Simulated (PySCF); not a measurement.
Radial density of Ds⁹⁵⁺ (darmstadtium, charge +95)

MN15, [Ne] 3s2 3p3, high-spin 4S determinant. Calculation: PySCF 2.14, in an even-tempered Gaussian basis (16 s from 41 bohr⁻², ratio 2.5; 10 p from 54 bohr⁻², ratio 2.5; 4 d from 200 bohr⁻², ratio 2.7; 4 f from 300 bohr⁻², ratio 2.7); the non-relativistic Hamiltonian (point nucleus).

```json
{"r (bohr)": "0.000207", "4πr²ρ (e/bohr)": "0.5014", "4πr²(ρα − ρβ)": "-0.0001"}
{"r (bohr)": "0.000349", "4πr²ρ (e/bohr)": "1.375", "4πr²(ρα − ρβ)": "-0.0003"}
{"r (bohr)": "0.000587", "4πr²ρ (e/bohr)": "3.688", "4πr²(ρα − ρβ)": "-0.0008"}
{"r (bohr)": "0.000987", "4πr²ρ (e/bohr)": "9.544", "4πr²(ρα − ρβ)": "-0.0017"}
{"r (bohr)": "0.00166", "4πr²ρ (e/bohr)": "23.25", "4πr²(ρα − ρβ)": "-0.0013"}
{"r (bohr)": "0.00279", "4πr²ρ (e/bohr)": "51.17", "4πr²(ρα − ρβ)": "0.0167"}
{"r (bohr)": "0.00470", "4πr²ρ (e/bohr)": "95.21", "4πr²(ρα − ρβ)": "0.1540"}
{"r (bohr)": "0.00790", "4πr²ρ (e/bohr)": "135.5", "4πr²(ρα − ρβ)": "0.9117"}
{"r (bohr)": "0.0133", "4πr²ρ (e/bohr)": "135.3", "4πr²(ρα − ρβ)": "3.9246"}
{"r (bohr)": "0.0223", "4πr²ρ (e/bohr)": "131.7", "4πr²(ρα − ρβ)": "10.2210"}
{"r (bohr)": "0.0376", "4πr²ρ (e/bohr)": "174.3", "4πr²(ρα − ρβ)": "8.5961"}
{"r (bohr)": "0.0632", "4πr²ρ (e/bohr)": "98.85", "4πr²(ρα − ρβ)": "1.2389"}
{"r (bohr)": "0.106", "4πr²ρ (e/bohr)": "56.58", "4πr²(ρα − ρβ)": "29.7187"}
{"r (bohr)": "0.179", "4πr²ρ (e/bohr)": "19.41", "4πr²(ρα − ρβ)": "10.5722"}
{"r (bohr)": "0.301", "4πr²ρ (e/bohr)": "0.2559", "4πr²(ρα − ρβ)": "0.1056"}
```

A non-relativistic calculation at this Z misses sizeable relativistic shifts. Spin-orbit coupling, which splits the p, d and f shells strongly at this Z, is absent. Spin-orbit coupling is strong in this species (close to jj coupling), so the high-spin LS determinant is a model state, not a physical level.
